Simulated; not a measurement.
Task: All-electron atom: neutral hassium in [Rn] 5f14 6d6 7s2. All-electron calculation, scalar-relativistic Kohn-Sham, r2SCAN, spin-polarised, spherical densities, finite nucleus; open shells are filled with parallel spins first (spin-orbit coupling, left out, can overturn this in heavy ions); meta-GGA in the generalised Kohn-Sham scheme; Fermi nuclear charge, rms radius 5.97 fm (estimated from 0.836 A^(1/3) + 0.57 fm). Program: a radial shooting solver on a logarithmic mesh with Libxc functionals. Some entries of the table are withheld. Estimate them.

orbital,occ.,eigenvalue (eV),<r^2> (bohr^2)
1s down,1,-174301.0,0.0001598
1s up,1,-174301.0,0.0001598
2s up,1,-34895.60,0.002333
2s down,1,-34895.44,0.002333
2p up,3,-26883.03,0.002341
2p down,3,-26882.89,0.002341
3s up,1,-9269.578,0.01509
3s down,1,-9269.562,0.01509
3p up,3,-7114.334,0.01763
3p down,3,-7114.313,0.01763
3d up,5,-5697.782,0.01499
3d down,5,-5697.697,0.01499
4s up,1,-2596.237,0.06765
4s down,1,-2596.143,0.06765
4p up,3,-1896.255,0.08376
4p down,3,-1896.192,0.08376
4d up,5,-1354.179,0.09045
4d down,5,-1354.088,0.09044
4f up,7,-836.2320,0.08291
4f down,7,-836.1345,0.08291
5s up,1,-644.3740,0.2673
5s down,1,-644.0664,0.2674
5p up,3,-415.9753,0.3528
5p down,3,-415.7318,0.3530
5d up,5,-222.1138,0.4600
5d down,5,-221.9203,0.4598
6s up,1,-106.5779,1.191
6s down,1,-105.6148,1.171
6p up,3,-49.2068,1.914
6p down,3,-46.9381,1.862
5f up,7,-43.7245,0.7606
5f down,7,-43.2723,0.7483
7s up,1,-8.8069,8.238
7s down,1,-6.7342,9.703
6d up,5,(1),4.887
6d down,1,(2),5.722

Result: 
(1) 6d up eigenvalue (eV): -6.4087
(2) 6d down eigenvalue (eV): -3.5327

The calculation behind this took 0.38 s of wall time on one thread (processor not recorded).
